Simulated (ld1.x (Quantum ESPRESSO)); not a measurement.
**Pseudopotential generation for K: TM, PBEsol, scalar-relativistic.**

| Item | Value |
| --- | --- |
| Element | potassium |
| Generator | ld1.x (Quantum ESPRESSO) 7.5 |
| Type | norm-conserving Troullier–Martins (Kleinman–Bylander form) |
| Functional | PBEsol |
| Relativity | scalar-relativistic |
| Frozen core | [Ne] |
| Valence charge | 9 |
| Reference configuration | 3s2 3p6 4s1 4p0 |
| Partial waves | 3p (bound): rc 2.25 bohr; 3d channel at 3.45 Ry: rc 2.45 bohr; 3s (bound): rc 1.90 bohr |
| Local potential | the s channel |
| Core correction | Bessel-smoothed model core inside 1.35 bohr |

Occupied shells without a wave of their own: 4s. They enter only through the test configuration that unscreens the potential, and ld1.x also counts them in the model core charge.

All-electron outer shells of the reference configuration (PBEsol, scalar-relativistic, ld1.x):

| shell | level (eV) | outermost node (bohr) | outermost maximum (bohr) |
| --- | --- | --- | --- |
| 2s | -352.86 | 0.11 | 0.32 |
| 2p | -279.90 | – | 0.26 |
| 3s | -35.27 | 0.48 | 1.08 |
| 3p | -18.80 | 0.45 | 1.15 |
| 4s | -2.30 | 1.59 | 4.23 |
| 4p | -0.79 | 1.88 | 5.71 |

Calculated quality:

* Cutoffs needed: 25 Ry and 50 Ry (the cutoffs (Ry, on a coarse ladder) from which the occupation-weighted sum of valence levels, in a spherical-Bessel basis at the reference potential, stays within 10 and 1 mRy of its value at 400 Ry)
* Ghost test: no extra level below or beside the all-electron valence levels (p, d, s, f tested) (spherical-Bessel basis up to 400 Ry, 20 bohr box)
* Largest excitation error: -457 meV (all-electron minus pseudo) for 3s2 3p6 4s0 4p0, out of 5 test configurations

ld1.x takes every shell without a wave as core, so the model core holds the 4s electrons as well and exchange and correlation see them twice. This cancels in the reference configuration, but the file is broken for other ones, and its errors say nothing about a proper core correction.

Generation and tests took about 1.4 s on one core of a shared server CPU.
